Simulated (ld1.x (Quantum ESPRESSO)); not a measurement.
## Pseudopotential generation for uranium: TM, revPBE, scalar-relativistic.

Input for ld1.x (Quantum ESPRESSO) 7.5:

```
&input
   title='U', zed=92., rel=1, dft='REVPBE', iswitch=3,
   config='[Rn] 5f3 6d0 7s0 7p0',
   nld=4, rlderiv=4.10, eminld=-4.0, emaxld=5.0, deld=0.02
 /
 &inputp
   pseudotype=2, tm=.true., lloc=0,
   nlcc=.false.,
   file_pseudopw='U.UPF', file_wfcaegen='ae.wfc', file_wfcncgen='nc.wfc', file_beta='beta', file_chi='chi'
 /
4
7P  2  1   0.00   0.00  3.80  3.80  0.0
6D  3  2   0.00   0.00  2.85  2.85  0.0
5F  4  3   3.00   0.00  1.15  1.15  0.0
7S  1  0   0.00   0.00  2.70  2.70  0.0
 &test
   configts(1)='5f3 6d0 7s0 7p0'
 /
```

Command:

```bash
ld1.x < U.in > U.out
```

Output (shortened: banner, matrices, multipoles, cross overlaps and the repeated all-electron block are left out):

```
Program LD1 v.7.5
     --------------------------- All-electron run ----------------------------

     U
     scalar relativistic calculation

     atomic number is 92.00
     dft =REVPBE   lsd =0 sic =0 latt =0  beta=0.20 tr2=1.0E-14
     Exchange-correlation= REVPBE
                           (   1   4   4   4   0   0   0)
     mesh =1291 r(mesh) =  99.80432 a.u. xmin = -7.00 dx = 0.01250
     1 Ry =  13.60569312 eV, c = 137.03599908

     n l     nl                  e(Ry)          e(Ha)          e(eV)
     1 0     1S 1( 2.00)     -8535.8458     -4267.9229   -116136.0984
     2 0     2S 1( 2.00)     -1597.3400      -798.6700    -21732.9176
     2 1     2P 1( 6.00)     -1326.2773      -663.1387    -18044.9222
     3 0     3S 1( 2.00)      -404.5430      -202.2715     -5504.0877
     3 1     3P 1( 6.00)      -329.3398      -164.6699     -4480.8959
     4 0     4S 1( 2.00)      -104.3380       -52.1690     -1419.5912
     4 1     4P 1( 6.00)       -79.7875       -39.8938     -1085.5648
     3 2     3D 1(10.00)      -264.3679      -132.1840     -3596.9091
     5 0     5S 1( 2.00)       -24.4636       -12.2318      -332.8438
     5 1     5P 1( 6.00)       -16.8889        -8.4444      -229.7846
     4 2     4D 1(10.00)       -55.1613       -27.5806      -750.5072
     6 0     6S 1( 2.00)        -5.1762        -2.5881       -70.4252
     5 2     5D 1(10.00)        -8.9347        -4.4674      -121.5634
     4 3     4F 1(14.00)       -29.0584       -14.5292      -395.3601
     6 1     6P 1( 6.00)        -3.3417        -1.6709       -45.4667
     5 3     5F 1( 3.00)        -1.8863        -0.9431       -25.6638
     6 2     6D 1( 0.00)        -1.6303        -0.8151       -22.1812
     7 0     7S 1( 0.00)        -1.6014        -0.8007       -21.7882
     7 1     7P 1( 0.00)        -1.1786        -0.5893       -16.0350

     final scf error:  7.8E-15 reached in  35 iterations

     Etot =  -55956.494309 Ry,  -27978.247154 Ha, -761326.889803 eV

     Ekin =   65902.936860 Ry,   32951.468430 Ha,  896655.134823 eV
     Encl = -141588.542183 Ry,  -70794.271092 Ha,-1926410.254678 eV
     Eh   =   20672.721879 Ry,   10336.360940 Ha,  281266.709906 eV
     Exc  =    -943.610865 Ry,    -471.805432 Ha,  -12838.479854 eV

     normalization and overlap integrals

     s(1S/1S) =  1.000000  <r> =   0.0136  <r2> =    0.0003  r(max) =   0.0082
     s(2S/2S) =  1.000000  <r> =   0.0573  <r2> =    0.0039  r(max) =   0.0481
     s(2P/2P) =  1.000000  <r> =   0.0534  <r2> =    0.0035  r(max) =   0.0414
     s(3S/3S) =  1.000000  <r> =   0.1478  <r2> =    0.0250  r(max) =   0.1358
     s(3P/3P) =  1.000000  <r> =   0.1521  <r2> =    0.0269  r(max) =   0.1392
     s(4S/4S) =  1.000000  <r> =   0.3201  <r2> =    0.1155  r(max) =   0.3060
     s(4P/4P) =  1.000000  <r> =   0.3449  <r2> =    0.1350  r(max) =   0.3257
     s(3D/3D) =  1.000000  <r> =   0.1383  <r2> =    0.0224  r(max) =   0.1140
     s(5S/5S) =  1.000000  <r> =   0.6669  <r2> =    0.4969  r(max) =   0.6317
     s(5P/5P) =  1.000000  <r> =   0.7514  <r2> =    0.6333  r(max) =   0.7070
     s(4D/4D) =  1.000000  <r> =   0.3580  <r2> =    0.1474  r(max) =   0.3298
     s(6S/6S) =  1.000000  <r> =   1.4652  <r2> =    2.3933  r(max) =   1.3542
     s(5D/5D) =  1.000000  <r> =   0.8833  <r2> =    0.8860  r(max) =   0.8011
     s(4F/4F) =  1.000000  <r> =   0.3546  <r2> =    0.1472  r(max) =   0.2839
     s(6P/6P) =  1.000000  <r> =   1.7815  <r2> =    3.5513  r(max) =   1.6132
     s(5F/5F) =  1.000000  <r> =   1.4111  <r2> =    2.4142  r(max) =   1.0547
     s(6D/6D) =  1.000000  <r> =   2.5564  <r2> =    7.3968  r(max) =   2.1776
     s(7S/7S) =  1.000000  <r> =   3.3055  <r2> =   12.1027  r(max) =   3.0901
     s(7P/7P) =  1.000000  <r> =   4.0385  <r2> =   18.0521  r(max) =   3.8218

     ------------------------ End of All-electron run ------------------------

     --------------------- Generating NC pseudopotential ---------------------

      Generating local pot.: lloc=0, matching radius rcloc =   2.7000

      Wfc   7P  rcut= 3.774  Using Troullier-Martins method

      Wfc   6D  rcut= 2.867  Using Troullier-Martins method

      Wfc   5F  rcut= 1.137  Using Troullier-Martins method

     ------------------- End of pseudopotential generation -------------------

     Computing logarithmic derivative in   4.09383
     Computing logarithmic derivative in   4.09383
     Computing the partial wave expansion
       no projector for channel:   0
     R is outside the sphere for l=    1 j= 0.00
     R is outside the sphere for l=    2 j= 0.00
     R is outside the sphere for l=    3 j= 0.00

     ---------------------- Testing the pseudopotential ----------------------

     U
     scalar relativistic calculation

     atomic number is 92.00   valence charge is  6.00
     dft =REVPBE   lsd =0 sic =0 latt =0  beta=0.20 tr2=1.0E-14
     mesh =1291 r(mesh) =  99.80432 xmin = -7.00 dx = 0.01250

     n l     nl             e AE (Ry)        e PS (Ry)    De AE-PS (Ry)
     4 3     5F   1( 3.00)       -1.88625       -1.88606       -0.00019
     3 2     6D   1( 0.00)       -1.63029       -1.63029        0.00000
     1 0     7S   1( 0.00)       -1.60140       -1.60140       -0.00000
     2 1     7P   1( 0.00)       -1.17855       -1.17855        0.00000

     eps = 7.7E-15  iter =  5

     Etot =  -55956.494309 Ry,  -27978.247154 Ha, -761326.889803 eV
     Etotps =   -10.797207 Ry,      -5.398604 Ha,    -146.903488 eV

     Ekin =      34.776198 Ry,      17.388099 Ha,     473.154284 eV
     Encl =     -12.995109 Ry,      -6.497554 Ha,    -176.807461 eV
     Ehrt =       5.789565 Ry,       2.894782 Ha,      78.771043 eV
     Ecxc =      -2.359734 Ry,      -1.179867 Ha,     -32.105821 eV
     Epseu=     -36.008128 Ry,     -18.004064 Ha,    -489.915533 eV

     ---------------------- End of pseudopotential test ----------------------
```

Generation and configuration tests took about 3.7 s on one core of a shared server CPU.

Transferability test of the new file with ld1.x, input:

```
&input
   title='U', zed=92., rel=1, dft='REVPBE', iswitch=2,
   config='[Rn] 5f3 6d0 7s0 7p0'
 /
 &test
   file_pseudo='U.UPF', nconf=8,
   configts(1)='5f3 6d0 7s0 7p0',
   configts(2)='5f3 6d1 7s2 7p0',
   configts(3)='5f3 6d1 7s1 7p0',
   configts(4)='5f3 6d1 7s0 7p0',
   configts(5)='5f4 6d0 7s1 7p0',
   configts(6)='5f2 6d2 7s1 7p0',
   configts(7)='5f3 6d1 7s1 7p1',
   configts(8)='5f3 6d1 7s0 7p1'
 /
```

```bash
ld1.x < U.test.in > U.test.out
```

Pseudopotential blocks of its output, shortened (energy terms left out; the distinct warnings before each block abridged to one line each):

```
     BEWARE! Errors in PS-KS equations
     ---------------------- Testing the pseudopotential ----------------------

     n l     nl             e AE (Ry)        e PS (Ry)    De AE-PS (Ry)
     4 3     5F   1( 3.00)       -1.88625       -1.88606       -0.00019
     3 2     6D   1( 0.00)       -1.63029       -1.63029        0.00000
     1 0     7S   1( 0.00)       -1.60140       -1.60140       -0.00000
     2 1     7P   1( 0.00)       -1.17855       -1.17855        0.00000

     eps = 6.5E-16  iter =  5

     Etot =  -55956.494309 Ry,  -27978.247154 Ha, -761326.889802 eV
     Etotps =   -10.797207 Ry,      -5.398604 Ha,    -146.903487 eV

     ---------------------- End of pseudopotential test ----------------------

          ---------------------- Testing the pseudopotential ----------------------

     n l     nl             e AE (Ry)        e PS (Ry)    De AE-PS (Ry)
     4 3     5F   1( 3.00)       -0.24384       -0.21411       -0.02973  !
     3 2     6D   1( 1.00)       -0.16766       -0.20014        0.03248  !
     1 0     7S   1( 2.00)       -0.30724       -0.35129        0.04406  !
     2 1     7P   1( 0.00)       -0.08298       -0.10295        0.01997  !

     eps = 2.3E-16  iter = 21

     Etot =  -55959.184271 Ry,  -27979.592136 Ha, -761363.488607 eV
     Etotps =   -13.607692 Ry,      -6.803846 Ha,    -185.142075 eV
     dEtot_ae =      -2.689963 Ry
     dEtot_ps =      -2.810484 Ry,   Delta E=       0.120522 Ry

     ---------------------- End of pseudopotential test ----------------------

          ---------------------- Testing the pseudopotential ----------------------

     n l     nl             e AE (Ry)        e PS (Ry)    De AE-PS (Ry)
     4 3     5F   1( 3.00)       -0.68580       -0.66786       -0.01794  !
     3 2     6D   1( 1.00)       -0.57314       -0.61939        0.04625  !
     1 0     7S   1( 1.00)       -0.67473       -0.73121        0.05648  !
     2 1     7P   1( 0.00)       -0.38762       -0.42601        0.03839  !

     eps = 2.9E-15  iter = 23

     Etot =  -55958.697196 Ry,  -27979.348598 Ha, -761356.861608 eV
     Etotps =   -13.068529 Ry,      -6.534264 Ha,    -177.806391 eV
     dEtot_ae =      -2.202887 Ry
     dEtot_ps =      -2.271322 Ry,   Delta E=       0.068434 Ry

     ---------------------- End of pseudopotential test ----------------------

          ---------------------- Testing the pseudopotential ----------------------

     n l     nl             e AE (Ry)        e PS (Ry)    De AE-PS (Ry)
     4 3     5F   1( 3.00)       -1.19610       -1.17644       -0.01966  !
     3 2     6D   1( 1.00)       -1.03522       -1.07050        0.03528  !
     1 0     7S   1( 0.00)       -1.08601       -1.11806        0.03205  !
     2 1     7P   1( 0.00)       -0.74187       -0.76732        0.02545  !

     eps = 5.6E-15  iter =  9

     Etot =  -55957.821614 Ry,  -27978.910807 Ha, -761344.948706 eV
     Etotps =   -12.143650 Ry,      -6.071825 Ha,    -165.222775 eV
     dEtot_ae =      -1.327305 Ry
     dEtot_ps =      -1.346443 Ry,   Delta E=       0.019138 Ry

     ---------------------- End of pseudopotential test ----------------------

          ---------------------- Testing the pseudopotential ----------------------

     n l     nl             e AE (Ry)        e PS (Ry)    De AE-PS (Ry)
     4 3     5F   1( 4.00)       -0.48059       -0.42174       -0.05885  !
     3 2     6D   1( 0.00)       -0.50045       -0.53289        0.03243  !
     1 0     7S   1( 1.00)       -0.63027       -0.68894        0.05867  !
     2 1     7P   1( 0.00)       -0.36541       -0.41123        0.04582  !

     eps = 9.2E-15  iter = 33

     Etot =  -55958.744333 Ry,  -27979.372167 Ha, -761357.502947 eV
     Etotps =   -13.033547 Ry,      -6.516774 Ha,    -177.330445 eV
     dEtot_ae =      -2.250025 Ry
     dEtot_ps =      -2.236340 Ry,   Delta E=      -0.013685 Ry

     ---------------------- End of pseudopotential test ----------------------

          ---------------------- Testing the pseudopotential ----------------------

     n l     nl             e AE (Ry)        e PS (Ry)    De AE-PS (Ry)
     4 3     5F   1( 2.00)       -0.91838       -0.94539        0.02701  !
     3 2     6D   1( 2.00)       -0.64839       -0.71830        0.06992  !
     1 0     7S   1( 1.00)       -0.71570       -0.77227        0.05657  !
     2 1     7P   1( 0.00)       -0.40647       -0.43683        0.03036  !

     eps = 3.2E-15  iter = 21

     Etot =  -55958.503833 Ry,  -27979.251916 Ha, -761354.230767 eV
     Etotps =   -12.930501 Ry,      -6.465250 Ha,    -175.928427 eV
     dEtot_ae =      -2.009524 Ry
     dEtot_ps =      -2.133294 Ry,   Delta E=       0.123770 Ry

     ---------------------- End of pseudopotential test ----------------------

          ---------------------- Testing the pseudopotential ----------------------

     n l     nl             e AE (Ry)        e PS (Ry)    De AE-PS (Ry)
     4 3     5F   1( 3.00)       -0.34509       -0.31224       -0.03285  !
     3 2     6D   1( 1.00)       -0.24565       -0.27151        0.02585  !
     1 0     7S   1( 1.00)       -0.36853       -0.40720        0.03867  !
     2 1     7P   1( 1.00)       -0.12948       -0.14821        0.01873  !

     eps = 3.1E-15  iter = 22

     Etot =  -55958.952076 Ry,  -27979.476038 Ha, -761360.329424 eV
     Etotps =   -13.353332 Ry,      -6.676666 Ha,    -181.681332 eV
     dEtot_ae =      -2.457767 Ry
     dEtot_ps =      -2.556124 Ry,   Delta E=       0.098358 Ry

     ---------------------- End of pseudopotential test ----------------------

          ---------------------- Testing the pseudopotential ----------------------

     n l     nl             e AE (Ry)        e PS (Ry)    De AE-PS (Ry)
     4 3     5F   1( 3.00)       -0.78305       -0.76487       -0.01818  !
     3 2     6D   1( 1.00)       -0.64695       -0.68280        0.03585  !
     1 0     7S   1( 0.00)       -0.73178       -0.77739        0.04560  !
     2 1     7P   1( 1.00)       -0.43895       -0.47445        0.03550  !

     eps = 7.8E-15  iter = 15

     Etot =  -55958.406390 Ry,  -27979.203195 Ha, -761352.904995 eV
     Etotps =   -12.763233 Ry,      -6.381617 Ha,    -173.652638 eV
     dEtot_ae =      -1.912081 Ry
     dEtot_ps =      -1.966026 Ry,   Delta E=       0.053945 Ry

     ---------------------- End of pseudopotential test ----------------------
```
